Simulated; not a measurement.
**F3H3SiSn: structure from calculated spectroscopic constants**

These gas-phase data were calculated for one isomer of F3H3SiSn at PBE0-D3(BJ)/def2-SVP (harmonic, unscaled wavenumbers; equilibrium rotational constants with average atomic masses):

```
rotational constants            : 3.543, 1.066, 1.055 GHz
all wavenumbers above 1500 cm⁻¹ : 2267, 1952, 1940
```

Candidates:

(1) `[F][SnH2][SiH](F)F`, a singlet
(2) `F[SiH2][SnH]([F])[F]`, a singlet
(3) `F[Si](F)(F)[SnH3]`, a singlet

Assign the data to one candidate and say why.

Candidate (1). The band at 2267 cm⁻¹ lies where the Si–H stretch is expected; (3) has no mode between 2000 and 2380 cm⁻¹. 1 mode lies between 2000 and 2380 cm⁻¹, one for each Si–H bond, while (2) has 2.

The same quantities for all candidates:

```tsv
	rotational constants (GHz)	wavenumbers above 1500 cm⁻¹	E above the lowest, PBE0-D3(BJ)/def2-SVP (kcal/mol)
(1)	3.543, 1.066, 1.055	2267, 1952, 1940	26.9
(2)	3.224, 1.251, 1.18	2274, 2256, 1951	45.0
(3)	3.755, 0.9812, 0.9812	1963, 1963, 1955	0.0
```

Harmonic stretches to hydrogen usually lie a few per cent above observed fundamentals. Each candidate is one conformer. Atoms past krypton carry core potentials. Programs: an electronic-structure code.

Cost: 6 timed runs behind this (inputs of 8 atoms) took 19 s to 2.4 min of wall time each (median 84 s), on 2 threads of Intel Xeon Platinum 8375C (Ice Lake). Launch command: `dft run input.yaml --threads 2 --pin off --max-ram 4350MiB --events-out events.jsonl --progress --plain --runs-dir runs`. The hosts were shared, so the times are rough. The program was a development build.
